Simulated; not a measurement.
All-electron atom: the neodymium ion Nd3+ in [Xe] 4f3. Calculated with a radial shooting solver on a logarithmic mesh with Libxc functionals: Dirac Kohn-Sham, B86b exchange with PBE correlation, spin-unpolarised, spherical densities, finite nucleus; open shells fill j = l - 1/2 first; Fermi nuclear charge, rms radius 4.9123 fm.

Unscreened Slater integrals over Kohn-Sham orbitals (eV). Large and small components are both included. Empty in this configuration: 4f7/2.

\begin{tabular}{lr}
integral & value \\ \hline
F0(4f5/2,4f5/2) & 26.095 \\
F2(4f5/2,4f5/2) & 12.223 \\
F4(4f5/2,4f5/2) & 7.6310 \\
F0(4f5/2,5p3/2) & 17.357 \\
F2(4f5/2,5p3/2) & 6.2903 \\
G2(4f5/2,5p3/2) & 3.4563 \\
G4(4f5/2,5p3/2) & 2.6507 \\
F0(4f5/2,5p1/2) & 18.007 \\
G2(4f5/2,5p1/2) & 3.8778 \\
F0(4f5/2,5s1/2) & 19.449 \\
G3(4f5/2,5s1/2) & 4.0269 \\
F0(4f5/2,4f7/2) & 25.969 \\
F2(4f5/2,4f7/2) & 12.160 \\
F4(4f5/2,4f7/2) & 7.5905 \\
G2(4f5/2,4f7/2) & 12.139 \\
G4(4f5/2,4f7/2) & 7.5785 \\
G6(4f5/2,4f7/2) & 5.4411 \\
F0(5p3/2,5p3/2) & 14.668 \\
F2(5p3/2,5p3/2) & 7.9521 \\
F0(5p3/2,5p1/2) & 14.999 \\
G2(5p3/2,5p1/2) & 8.0692 \\
F0(5p3/2,5s1/2) & 15.682 \\
G1(5p3/2,5s1/2) & 10.433 \\
F0(5p3/2,4f7/2) & 17.321 \\
F2(5p3/2,4f7/2) & 6.3208 \\
G2(5p3/2,4f7/2) & 3.5094 \\
G4(5p3/2,4f7/2) & 2.6852 \\
F0(5p1/2,5p1/2) & 15.361 \\
F0(5p1/2,5s1/2) & 16.115 \\
G1(5p1/2,5s1/2) & 11.066 \\
F0(5p1/2,4f7/2) & 17.968 \\
G4(5p1/2,4f7/2) & 2.9780 \\
F0(5s1/2,5s1/2) & 17.023 \\
F0(5s1/2,4f7/2) & 19.400 \\
G3(5s1/2,4f7/2) & 4.0693 \\
F0(4f7/2,4f7/2) & 25.845 \\
F2(4f7/2,4f7/2) & 12.098 \\
F4(4f7/2,4f7/2) & 7.5511 \\
F6(4f7/2,4f7/2) & 5.4211 \\
\end{tabular}

The calculation behind this needed 0.18 s of wall time on one thread (processor not recorded).
